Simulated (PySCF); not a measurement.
# Finite-field polarisability of Cl- (chlorine, charge -1)

[Ar], closed-shell 1S. Calculation: PySCF 2.14, in dyall-av3z; the non-relativistic Hamiltonian (point nucleus). Frozen: [Ne]. Energy changes in a uniform field (μhartree):

```
axis  F (au)        HF       MP2      CCSD   CCSD(T)
   x  0.0028  -103.319  -113.707  -112.095  -114.879
   x  0.0056  -413.516  -455.153  -448.703  -459.866
```

(1) Derive α along x at CCSD(T) from the two fields.

(2) And the mean polarisability at each level?

The polarisability of an anion needs two sets of diffuse s and p functions; this basis lacks them, so these values show the method and not the converged property.

## Answers

(1) With ΔE = −αF²/2 − γF⁴/24, α = −(16 ΔE(F) − ΔE(2F))/(6F²) = 29.30 bohr³.

(2) HF 26.35, MP2 29.00, CCSD 28.59, CCSD(T) 29.30 bohr³.
